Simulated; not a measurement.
Geometry optimisation, DFT LDA, scalar-relativistic, plane waves, PAW.

Input:

```yaml
crystal:
  lattice:
    - [7.67918, 0.0, 0.0]
    - [0.0, 7.67918, 0.0]
    - [0.0, 0.0, 20.219735]
  atoms:
    - { symbol: H, position: [0.409392, 0.0, 0.0494566] }
    - { symbol: H, position: [0.090608, 0.0, 0.0494566] }
    - { symbol: H, position: [0.909392, 0.0, 0.0494566] }
    - { symbol: H, position: [0.590608, 0.0, 0.0494566] }
    - { symbol: H, position: [0.409392, 0.5, 0.0494566] }
    - { symbol: H, position: [0.090608, 0.5, 0.0494566] }
    - { symbol: H, position: [0.909392, 0.5, 0.0494566] }
    - { symbol: H, position: [0.590608, 0.5, 0.0494566] }
    - { symbol: Si, position: [0.25, 0.0, 0.0922613] }
    - { symbol: Si, position: [0.75, 0.0, 0.0922613] }
    - { symbol: Si, position: [0.25, 0.5, 0.0922613] }
    - { symbol: Si, position: [0.75, 0.5, 0.0922613] }
    - { symbol: Si, position: [0.25, 0.25, 0.1593987] }
    - { symbol: Si, position: [0.75, 0.25, 0.1593987] }
    - { symbol: Si, position: [0.25, 0.75, 0.1593987] }
    - { symbol: Si, position: [0.75, 0.75, 0.1593987] }
    - { symbol: Si, position: [0.0, 0.25, 0.2265361] }
    - { symbol: Si, position: [0.5, 0.25, 0.2265361] }
    - { symbol: Si, position: [0.0, 0.75, 0.2265361] }
    - { symbol: Si, position: [0.5, 0.75, 0.2265361] }
    - { symbol: Si, position: [0.0, 0.0, 0.2936735] }
    - { symbol: Si, position: [0.5, 0.0, 0.2936735] }
    - { symbol: Si, position: [0.0, 0.5, 0.2936735] }
    - { symbol: Si, position: [0.5, 0.5, 0.2936735] }
    - { symbol: Si, position: [0.25, 0.0969069, 0.3558652] }
    - { symbol: Si, position: [0.75, 0.0969069, 0.3558652] }
    - { symbol: Si, position: [0.25, 0.4030931, 0.3558652] }
    - { symbol: Si, position: [0.75, 0.4030931, 0.3558652] }
    - { symbol: Cl, position: [0.75, -0.0012422, 0.4559771] }
    - { symbol: Cl, position: [0.25, 0.5012422, 0.4559771] }
    - { symbol: Cl, position: [0.75, 0.5012422, 0.4559771] }
    - { symbol: Br, position: [0.8971944, 0.3409823, 0.5326348] }
basis:
  ecutwfc: 420.0
kpoints:
  mp_grid: { grid: [2, 2, 1] }
hamiltonian:
  xc: lda
  pseudopotentials: { kind: paw, paw: { folder: soft_1 } }
scf:
  occupations: { method: gaussian, width: 0.02 }
  lower_state_search: "off"
relax:
  f_tol: 0.03
  max_steps: 60
  adjacent_minimum: "off"
  constraints: [{ sites: [0, 1, 2, 3, 4, 5, 6, 7, 8, 9, 10, 11] }]
output:
  write_density: true
  write_potential: true
  elf: true
  volumetric_format: npy
```

Run as:

```bash
$ dft run input.yaml --threads 2 --pin off --max-ram 5120MiB --backend cpu --events-out ev --progress --plain --runs-dir out
```

Q: Where does it end, and by what steps?

A: The forces met the threshold. Limits of this set-up: coarse k mesh, thin slab, slab without dipole correction, PAW files made for another functional, a typed lattice constant that wasn't relaxed here. After 27 steps the energy has fallen by 4.915 eV; Br32 moved furthest, 4.12 Å. Parted: Cl31–Br32 (2.28 → 5.41 Å). Joined: Si25–Br32 (4.86 → 2.22 Å).

```
step  energy less start (eV)  largest force component (eV/Å)  accepted
   0                  0.0000                           1.831       yes
   1                 -0.8781                           1.322       yes
   2                 -1.1698                           0.643       yes
   3                 -1.2972                           0.506       yes
   4                 -1.3714                           0.258       yes
   5                 -1.4086                           0.110       yes
   6                 -1.4431                           0.107       yes
   7                 -1.4843                           0.138       yes
   8                 -1.5387                           0.227       yes
   9                 -1.6169                           0.347       yes
  10                 -1.7294                           0.492       yes
  11                 -1.8992                           0.701       yes
  12                 -2.1398                           0.992       yes
  13                 -2.4548                           1.289       yes
  14                 -2.8446                           1.590       yes
  15                 -3.3026                           1.826       yes
  16                 -3.8535                           1.763       yes
  17                 -4.2630                           0.689       yes
  18                 -4.4487                           0.475       yes
  19                 -4.5748                           0.399       yes
  20                 -4.6865                           0.297       yes
  21                 -4.7747                           0.254       yes
  22                 -4.8366                           0.149       yes
  23                 -4.8827                           0.093       yes
  24                 -4.9086                           0.038       yes
  25                 -4.9147                           0.050       yes
  26                 -4.9139                           0.060        no
  27                 -4.9151                           0.003       yes
```

```xyz
32
Lattice="7.6792 0.0000 0.0000 0.0000 7.6792 0.0000 0.0000 0.0000 20.2197" Properties=species:S:1:pos:R:3
H 3.144 0.000 1.000
H 0.696 0.000 1.000
H 6.983 0.000 1.000
H 4.535 0.000 1.000
H 3.144 3.840 1.000
H 0.696 3.840 1.000
H 6.983 3.840 1.000
H 4.535 3.840 1.000
Si 1.920 0.000 1.865
Si 5.759 0.000 1.865
Si 1.920 3.840 1.865
Si 5.759 3.840 1.865
Si 1.919 1.920 3.136
Si 5.759 1.920 3.135
Si 1.920 5.759 3.244
Si 5.759 5.759 3.244
Si -0.001 1.920 4.430
Si 3.840 1.920 4.430
Si 0.000 5.758 4.625
Si 3.839 5.758 4.624
Si 0.000 0.079 5.871
Si 3.841 0.079 5.871
Si 0.000 3.758 5.875
Si 3.840 3.758 5.875
Si 1.921 0.713 7.047
Si 5.760 0.713 7.052
Si 1.920 3.121 7.054
Si 5.760 3.122 7.053
Cl 5.760 0.043 8.994
Cl 1.918 3.785 8.998
Cl 5.759 3.790 8.996
Br 9.600 -0.016 9.140
```

Whether the end is a true minimum wasn't checked by a vibrational analysis.

Time of the run: 10 min on 2 threads of Intel(R) Xeon(R) Platinum 8259CL CPU @ 2.50GHz (Skylake/Cascade Lake), on a shared host, peak memory 1.6 GiB.
